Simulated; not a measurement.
Gas-phase electronic energies from the program, PBE0-D4/def2-TZVP geometries. CCSD(T)/CBS adds triple-zeta CCSD(T) − MP2 to the extrapolated MP2 energy (def2 sets, frozen cores). This one scheme is used for every species. Functionals use def2-TZVPP. Each species was taken in one conformer, which may not be the lowest.

`C=C([SiH3])BN` + H₂S → `NBS` + `C=C[SiH3]`  (ligand exchange at a B–C bond)

Q: Is it downhill or uphill in electronic energy at CCSD(T)/CBS, and by how much? (Estimate.)

A: The calculation gave: Downhill: ΔE = -11.0 kcal/mol.

Q: What do these levels give: r2SCAN-D4, r2SCAN, CAM-B3LYP, HF/def2-SVP, SCS-MP2/def2-TZVPP, CCSD(T)/def2-TZVPP? (An estimate is asked.)

A: The calculation gave: r2SCAN-D4 -12.0, r2SCAN -12.4, CAM-B3LYP -12.1, HF/def2-SVP -12.8, SCS-MP2/def2-TZVPP -11.3, CCSD(T)/def2-TZVPP -10.8 kcal/mol.

Largest T1 diagnostic among the species: 0.013.

In def2-TZVPP, CCSD(T) changes the Hartree–Fock value by +1.9 kcal/mol (the triples alone add +0.2 kcal/mol) and MP2 changes it by +1.5 kcal/mol. The D4 term adds +1.5 kcal/mol with B3LYP and +0.9 kcal/mol with PBE0; it sums over pairs of atoms, weighted by their polarisabilities, and B3LYP, whose exchange is more repulsive, gets the larger term.

B3LYP here is the variant with VWN-RPA as its local correlation; programs differ in this.

Wall times of runs on species here (3 to 13 atoms): CCSD(T)/def2-SVP single point (4 runs), 0.15 to 6 s each; r2SCAN-D4/def2-TZVPP single point (4 runs), 0.45 to 5.5 s each; PBE0-D4/def2-TZVP relaxation (4 runs), 0.6 to 30 s each; PBE0-D4/def2-TZVP vibrational analysis (4 runs), 2.9 s to 3.3 min each. They ran on 2 to 4 threads of Arm Neoverse V1 (where recorded). Some hosts were shared with other jobs. The program was a development build.
